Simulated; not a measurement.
Reactions of B2ClH3Se, SMILES `ClBB[SeH]`.

Gas-phase electronic energies from the program, PBE0-D4/def2-TZVP geometries. CCSD(T)/CBS is the MP2 limit (def2-TZVPP, def2-QZVPP) plus CCSD(T) − MP2 in def2-TZVPP, frozen cores. This one scheme is used for every species. DFT in def2-TZVPP. B3LYP here is the variant with VWN-RPA as its local correlation; programs differ in this. For Ga, Se outer-core shells are correlated without core-valence functions, which leaves a few kJ/mol of doubt a bond. Scalar relativity is left out up to krypton. One conformer a species, not always the lowest. Close contacts that the SMILES don't draw, and that count in the energies: Se···B 2.35 Å in `CBC[SeH]`.

```csv
reaction,CCSD(T)/CBS(def2) (kJ/mol)
`ClBB[SeH]` + `[F][Ga]([SH])[SH]` → `[F][Ga]([SH])[SeH]` + `SBBCl`,?
`ClBB[SeH]` + `BCl` → `ClB[SeH]` + `BBCl`,18
`ClBB[SeH]` + `C=CC=[Se]` → `C=CC(=[Se])[SeH]` + `BBCl`,115
`ClBB[SeH]` + `C=COCO` → `C=CBCl` + `OCOB[SeH]`,-208
`ClBB[SeH]` + CH₃OH → `COBCl` + `B[SeH]`,-156
`ClBB[SeH]` + `CC(C)=N` → `CC(=N)C[SeH]` + `BBCl`,143
`ClBB[SeH]` + `CBC` → `CBC[SeH]` + `BBCl`,119
`ClBB[SeH]` + `C=[C](F)[AlH][OH]` → `[OH][AlH][BH][SeH]` + `C=C(F)BCl`,?
`ClBB[SeH]` + acetic acid → `CC(=O)OBCl` + `B[SeH]`,?
`ClBB[SeH]` + `C=C(F)[SiH3]` → `C=C(F)[SiH2][SeH]` + `BBCl`,33
```

(1) Fill in the missing values. (Best estimate.)

Largest T1 diagnostic: 0.018, for `C=CC=[Se]`.

## Answers

(1) Computed: `ClBB[SeH]` + `[F][Ga]([SH])[SH]` → `[F][Ga]([SH])[SeH]` + `SBBCl`: -16.9 kJ/mol; `ClBB[SeH]` + `C=[C](F)[AlH][OH]` → `[OH][AlH][BH][SeH]` + `C=C(F)BCl`: -17.1 kJ/mol; `ClBB[SeH]` + acetic acid → `CC(=O)OBCl` + `B[SeH]`: -114.0 kJ/mol.

Wall-clock times of runs on species here (4 to 12 atoms): PBE0-D4/def2-TZVPP single point (26 runs), 0.55 to 7 s each on 2 to 4 threads; PBE0-D4/def2-TZVP vibrational analysis (23 runs), 3.1 s to 4.8 min each on 2 to 4 threads, plus one NVIDIA H100 GPU for one of the runs. They ran on various AMD EPYC, Arm Neoverse and Intel Xeon processors (where recorded). Some hosts and some GPUs were shared, so the times are rough. The program was a development build.
